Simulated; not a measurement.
The same path of CH6N2OSn (11 atoms, charge 0, multiplicity 1) was run twice with different band settings. Lost on the way: Sn4–H10. Made: C2–Sn4, N3–H10.

The calculation used an electronic-structure code, RKS LDA/def2-SVP.

Relaxed end points:

```xyz
11
Properties=species:S:1:pos:R:3
N -0.301 0.577 1.404
C 0.912 0.224 0.997
N 1.142 -0.749 0.140
Sn 0.576 0.235 -1.922
O -1.306 0.282 -0.922
H -0.385 1.397 2.014
H -1.019 0.411 0.584
H 1.784 0.822 1.349
H 0.271 -1.306 0.046
H 0.212 -1.443 -2.481
H -1.821 -0.506 -1.186
```

```xyz
11
Properties=species:S:1:pos:R:3
N -0.223 0.289 1.263
C 0.801 0.295 0.289
N 0.889 -1.020 -0.359
Sn 0.093 0.650 -1.833
O -1.720 0.507 -0.892
H -0.102 1.048 1.942
H -1.143 0.404 0.765
H 1.777 0.658 0.666
H 0.287 -1.697 0.144
H 1.841 -1.392 -0.483
H -2.434 0.199 -1.481
```

Common settings: movable images 5; climbing image yes; spring 5.0 eV/Å²; optimiser quadratic models (default); start path through a guess of the saddle point; iteration limit 60; end points relaxed.

| run | force threshold |
| --- | --- |
| 1 | 0.05 eV/Å |
| 2 | 0.5 eV/Å |

Q: What does each run give, and how far can it be trusted?

A: Run 1: converged after 15 iterations, highest image 1.258 eV above the first end. A vibrational analysis at the climbing image gives one clearly imaginary mode, 1162i cm⁻¹: a first-order saddle point.
Run 2: converged after 9 iterations, highest image 1.263 eV above the first end. The threshold of 0.5 eV/Å is loose, so the images may lie well off the minimum-energy path. The order of the stationary point at the top wasn't checked.
The orbitals stay closed-shell, which can raise the energy where a bond breaks towards radicals; this wasn't checked here.

Wall time of the runs: LDA/def2-SVP relaxation (2 runs, 11 atoms), 16 to 17 s each; LDA/def2-SVP vibrational analysis, 36 s; LDA/def2-SVP path search (2 runs, 11 atoms), 37 to 60 s each. They ran on 2 threads of Intel Xeon 6975P-C (Granite Rapids). Launch command: `dft run input.yaml --threads 2 --pin off --max-ram 3072MiB --backend cpu --events-out ev --progress --plain --runs-dir out`. Each time covers all that its run computed. The hosts were shared, and the program was a development build.
